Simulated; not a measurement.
A set of 12 reactions (ligand exchange), with CCSD(T)/CBS values in kJ/mol:

| reaction | ΔE |
| --- | --- |
| `CO[AsH][SiH3]` + `NBF` → `FBN[SiH3]` + `CO[AsH2]` | -26.0 |
| `CBCO` + HBr → `OCBBr` + CH₄ | -97.0 |
| `[CH3][Zn][N]([SiH3])[SiH3]` + `FC(F)(F)[SeH]` → `[CH3][Zn][Se]C(F)(F)F` + `[SiH3]N[SiH3]` | -71.7 |
| `N[SiH](Cl)O[SiH3]` + HCl → `[SiH3]O[SiH](Cl)Cl` + NH₃ | -35.3 |
| `B[Se][CH2][AlH][SH]` + `C=N` → `C=[N][AlH][SH]` + `B[Se]C` | -51.7 |
| `[F][Hf]([F])([Cl])[Br]` + H₂S → `[F][Hf]([F])([SH])[Cl]` + HBr | 69.1 |
| `O[SiH2]SBF` + `O[SiH]1C=C1` → `O[SiH2]O[SiH]1C=C1` + `FBS` | -59.2 |
| `C[SiH2][SiH](O)Cl` + HCl → `C[SiH2][SiH](Cl)Cl` + H₂O | -4.1 |
| `[BH2][GaH][SiH3]` + `CCO` → `[BH2][GaH][O]CC` + SiH₄ | -50.1 |
| `C#C/C=C\[SiH3]` + `COB(O)S` → `COB(S)O[SiH3]` + `C#CC=C` | -87.8 |
| `[SiH3]O[SiH](S)Cl` + HCl → `S[SiH](Cl)Cl` + `O[SiH3]` | 28.8 |
| `[NH]=[Mo](=[NH])([OH])[F]` + H–F → `[NH]=[Mo](=[NH])([F])[F]` + H₂O | -25.3 |

Computed with an electronic-structure code on PBE0-D4/def2-TZVP structures; ΔE is electronic, products minus reactants. CCSD(T)/CBS adds triple-zeta CCSD(T) − MP2 to the extrapolated MP2 energy (def2 sets, frozen cores). This one scheme is used for every species. DFT in def2-TZVPP. B3LYP here is the variant with VWN-RPA as its local correlation; programs differ in this. def2 core potentials past Kr. For As, Br, Ga, Hf, Mo, Se outer-core shells are correlated without core-valence functions, which leaves a few kJ/mol of doubt a bond. Scalar relativity is left out up to krypton. Each species was taken in one conformer, which may not be the lowest.

Problem. Give the mean, mean absolute and largest difference (level minus CCSD(T)/CBS, kJ/mol) for: PBE-D4, r2SCAN-D4, B3LYP-D4, ωB97M-V, PBE, PBE0, B3LYP, SCS-MP2/def2-TZVPP, CCSD/def2-TZVPP, HF/def2-QZVPP, SCS-MP2/def2-QZVPP, HF/CBS(def2), MP2/CBS(def2), CCSD/CBS(def2). (Best estimate.)

Solution. Computed: 
| level | mean | mean absolute | largest |
| --- | --- | --- | --- |
| PBE-D4 | 3.1 | 8.2 | 17.6 |
| r2SCAN-D4 | 0.0 | 3.8 | -7.8 |
| B3LYP-D4 | -1.1 | 3.3 | -13.9 |
| ωB97M-V | -0.5 | 2.5 | -5.8 |
| PBE | 2.0 | 8.9 | 19.4 |
| PBE0 | 1.4 | 7.0 | 18.3 |
| B3LYP | -2.8 | 5.9 | -25.7 |
| SCS-MP2/def2-TZVPP | -1.6 | 4.9 | -14.2 |
| CCSD/def2-TZVPP | 0.3 | 4.3 | 8.0 |
| HF/def2-QZVPP | -7.6 | 15.3 | -36.9 |
| SCS-MP2/def2-QZVPP | -2.4 | 4.0 | -12.6 |
| HF/CBS(def2) | -7.6 | 15.4 | -36.9 |
| MP2/CBS(def2) | -1.6 | 3.3 | -7.0 |
| CCSD/CBS(def2) | -0.9 | 2.5 | -5.5 |

The largest T1 diagnostic in the set is 0.022, for `[NH]=[Mo](=[NH])([OH])[F]` (customary mark 0.02).

CCSD(T)/CBS is a level of theory with its own doubt, and the functionals carry their triple-zeta basis error, so these figures describe this set and don't rank the functionals.

Wall-clock times of runs on species here (2 to 14 atoms): PBE-D4/def2-TZVPP single point (44 runs), 0.2 to 8 s each on 2 to 4 threads, plus one NVIDIA H100 GPU for 4 of the runs; B3LYP-D4/def2-TZVPP single point (44 runs), 0.25 to 22 s each on 2 to 4 threads, plus one NVIDIA H100 GPU for 4 of the runs; MP2/def2-QZVPP single point (28 runs), 4.3 to 37 s each on 2 to 4 threads, plus one NVIDIA H100 GPU for 4 of the runs; PBE0-D4/def2-TZVP vibrational analysis (36 runs), 0.8 s to 13 min each on 2 to 4 threads, plus one NVIDIA H100 GPU for 4 of the runs. They ran on various AMD EPYC, Arm Neoverse and Intel Xeon processors (where recorded). Some hosts and some GPUs were shared with other jobs. The program was a development build.
